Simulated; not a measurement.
`COB[SiH2][SiH3]` + `[GaH2][CH2][GeH3]` → `[SiH3][SiH2]B[CH]([GaH2])[GeH3]` + CH₃OH  (formal exchange of groups at a B–O bond)

Computed with an electronic-structure code on PBE0-D4/def2-TZVP structures; ΔE is electronic, products minus reactants. CCSD(T)/CBS is the MP2 limit (def2-TZVPP, def2-QZVPP) plus CCSD(T) − MP2 in def2-TZVPP, frozen cores. This one scheme is used for every species. Functionals use def2-TZVPP. For Ga, Ge outer-core shells are correlated without core-valence functions, which leaves a few kJ/mol of doubt a bond. Scalar relativity is left out up to krypton. Each species was taken in one conformer, which may not be the lowest. Close contacts that the SMILES don't draw, and that count in the energies: H···Ga 1.97 Å in `[SiH3][SiH2]B[CH]([GaH2])[GeH3]`.

CCSD(T)/CBS gives +72.9 kJ/mol.

Another level gave +69.7 kJ/mol. Which?
A. PBE/def2-TZVPP
B. r2SCAN-D4/def2-TZVPP
C. MP2/def2-TZVPP
D. r2SCAN/def2-TZVPP

C. MP2/def2-TZVPP 69.7, PBE 88.7, r2SCAN-D4 76.8, r2SCAN 81.7 kJ/mol.

Largest T1 diagnostic among the species: 0.015.

The D4 term adds −33.4 kJ/mol with B3LYP and −18.1 kJ/mol with PBE0; it sums over pairs of atoms, weighted by their polarisabilities, and B3LYP, whose exchange is more repulsive, gets the larger term. In def2-TZVPP, CCSD(T) changes the Hartree–Fock value by −68.5 kJ/mol (the triples alone add −9.7 kJ/mol) and MP2 changes it by −74.8 kJ/mol.

B3LYP here is the variant with VWN-RPA as its local correlation; programs differ in this.

CCSD(T)/CBS has its own doubt, a few kJ/mol and more with outer-core shells, so smaller differences from it don't rank the levels.

Wall-clock times of runs on species here (6 to 18 atoms): PBE0-D4/def2-TZVPP single point (4 runs), 1.1 to 9.5 s each on 2 to 4 threads, plus one NVIDIA H100 GPU for one of the runs; CCSD(T)/def2-QZVPP single point, 87 s on 2 threads. They ran on various AMD EPYC and Arm Neoverse processors (where recorded). Some hosts and some GPUs were shared with other jobs. The program was a development build.
